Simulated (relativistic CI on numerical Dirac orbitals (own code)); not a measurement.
# Po45+: q coefficients

Method of calculation: Dirac-Coulomb-Breit CI, KLI orbitals optimised for each configuration, derivatives by finite differences, unscaled Slater integrals, QED left out (own radial code, finite nucleus).

Configurations in the expansion (outside the closed core [Ar] 3d10): 4s2 4p6 4d3, 4s2 4p6 4d2 4f, 4s2 4p5 4d4, 4s2 4p6 4d 4f2, 4s 4p6 4d4, 4p6 4d5, 4s2 4p6 4d2 5s, 4s2 4p6 4d 4f 5s. Levels of other configurations are missing.

With x = (α/α₀)² − 1 an excitation energy changes as ω = ω₀ + qx; K = 2q/ω₀ is the relative enhancement. Terms are leading LS components, so labels can repeat.

Lowest level 4s2 4p6 4d3 4F_3/2.

| Level | ω₀ (cm⁻¹) | q (cm⁻¹) |
| --- | --- | --- |
| 4s2 4p6 4d3 4F_5/2 | 259924 | 299000 |
| 4s2 4p6 4d3 4P_3/2 | 281998 | 295500 |
| 4s2 4p6 4d3 2G_7/2 | 302417 | 302200 |
| 4s2 4p6 4d3 4P_1/2 | 302963 | 297400 |
| 4s2 4p6 4d3 2H_9/2 | 304515 | 296200 |
| 4s2 4p6 4d3 2D_5/2 | 391441 | 310700 |
| 4s2 4p6 4d3 4F_7/2 | 554874 | 594400 |
| 4s2 4p6 4d3 4F_9/2 | 575807 | 598400 |
| 4s2 4p6 4d3 4P_3/2 | 588816 | 597900 |
| 4s2 4p6 4d3 2P_1/2 | 601084 | 598600 |
| 4s2 4p6 4d3 4P_5/2 | 605711 | 590500 |
| 4s2 4p6 4d3 2H_11/2 | 615698 | 595800 |
| 4s2 4p6 4d3 2D_5/2 | 641446 | 604100 |
| 4s2 4p6 4d3 2F_7/2 | 645601 | 594900 |
| 4s2 4p6 4d3 2D_3/2 | 717663 | 606600 |
| 4s2 4p6 4d3 2G_9/2 | 868246 | 896600 |
| 4s2 4p6 4d3 2D_3/2 | 916674 | 893400 |
| 4s2 4p6 4d3 2D_5/2 | 955426 | 891700 |
| 4s2 4p5 4d4 4P°_3/2 | 1586856 | 100100 |
| 4s2 4p5 4d4 6D°_5/2 | 1812286 | 399100 |
| 4s2 4p5 4d4 4P°_1/2 | 1848256 | 400300 |
| 4s2 4p5 4d4 4D°_7/2 | 1853100 | 404900 |
| 4s2 4p5 4d4 2D°_3/2 | 1857934 | 391200 |

At this charge energies of transitions that change n are usually good to better than 1 %, and those within a shell (Δn = 0) to a few per cent.

Question: Which transition from the lowest level has the largest |K|?

Answer: 4s2 4p6 4d3 4F_5/2 at 259924 cm⁻¹, K = 2.3.
